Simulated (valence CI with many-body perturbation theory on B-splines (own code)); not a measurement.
Values are calculated unless marked as measured or tabulated.
# Level structure of Ts86+

Level of theory: valence CI with perturbative core correlation (CI+MBPT): three valence electrons over a frozen Dirac-Fock core [Ar] 3d10, radial functions for each j: 11 s, 11 p, 10 d, 8 f, 5 g, 2 h, with the one-electron correlation potential Σ1, the two-electron term Σ2, the three-electron term Σ3, Breit, model QED; selected CI, second order for the rest, scaled by the run's own slope (own B-spline code, finite nucleus).

No measured spectrum was set against this ion. As an estimate, large intervals hold to a few tenths of a per cent, small ones and those within an open d or f shell to about a per cent. The list stops below the first excitations out of the core. The start configuration was taken from a lighter ion of the sequence.

Levels 46 to 63 of 63, with energies above the lowest level, (4s^2 4p1/2) J=1/2. "Leading %" is the weight of the configuration and term that name the level; weights of strongly mixed levels are sums over their largest components and can fall short. In the jj column 3d3/2^4 stands for four electrons in 3d with j = 3/2.

```
No.  Configuration  Term    J  E (Ry)  Leading %                 Leading jj      g
 46       4s.4p.4d   4F°  9/2  238.01        100     4s 4p3/2 4d5/2 (100 %)  1.317
 47         4p2.4d    2F  5/2  239.53         47   4p1/2 4p3/2 4d3/2 (97 %)  0.950
 48       4s.4p.4d   2D°  5/2  239.53         45     4s 4p3/2 4d5/2 (100 %)  1.347
 49         4p2.4d    4F  3/2  239.87         42  4p1/2 4p3/2 4d3/2 (100 %)  0.886
 50         4p2.4d    4D  1/2  239.93         80  4p1/2 4p3/2 4d3/2 (100 %)  0.169
 51       4s.4p.4d   2F°  7/2  240.18         49      4s 4p3/2 4d5/2 (99 %)  1.247
 52       4s.4p.4d   2D°  3/2  240.41         46      4s 4p3/2 4d5/2 (99 %)  1.116
 53         4p2.4d    2G  7/2  240.44         57   4p1/2 4p3/2 4d3/2 (99 %)  1.000
 54       4s.4p.4d   2F°  7/2  241.20         62     4s 4p3/2 4d5/2 (100 %)  1.219
 55       4s.4p.4d   2P°  1/2  241.90         82      4s 4p3/2 4d5/2 (99 %)  0.753
 56         4p2.4d    2D  3/2  242.26         41   4p1/2 4p3/2 4d3/2 (97 %)  1.152
 57         4p2.4d    2D  5/2  242.37         37   4p1/2 4p3/2 4d3/2 (97 %)  1.126
 58       4s.4p.4d   2P°  3/2  242.38         72     4s 4p3/2 4d5/2 (100 %)  1.305
 59         4p2.4d    2P  1/2  242.51         38   4p1/2 4p3/2 4d3/2 (96 %)  1.676
 60       4s.4p.4d   2D°  5/2  242.77         60      4s 4p3/2 4d5/2 (99 %)  1.112
 61         4s.4d2    4F  3/2  247.75         71          4s 4d3/2^2 (97 %)  0.529
 62         4s.4d2    4F  5/2  248.71         35          4s 4d3/2^2 (94 %)  1.036
 63         4s.4d2    4P  1/2  249.67         46          4s 4d3/2^2 (96 %)  2.069
```

The run behind this needed 67 s of wall time on one thread of Arm Neoverse V1. The host was shared with other jobs.
